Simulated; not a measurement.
All-electron atom: the thorium ion Th80+ in [Ne] (the NIST ground configuration). All-electron calculation, Dirac Kohn-Sham, PBE, spin-unpolarised, spherical densities, finite nucleus; Fermi nuclear charge, rms radius 5.7848 fm. Program: a radial shooting solver on a logarithmic mesh with Libxc functionals.

Spin-orbit splittings of the eigenvalues, e(l+1/2) - e(l-1/2), with zeta = 2 splitting/(2l+1) and mean radii in bohr:

shell  occ.  splitting (eV)  zeta (eV)  <r> j=l-1/2  <r> j=l+1/2
2p        6            3551       2367      0.04670      0.05626
3p        0           996.2      664.1       0.1297       0.1437

The run behind this took 0.04 s of wall time on one thread (processor not recorded).
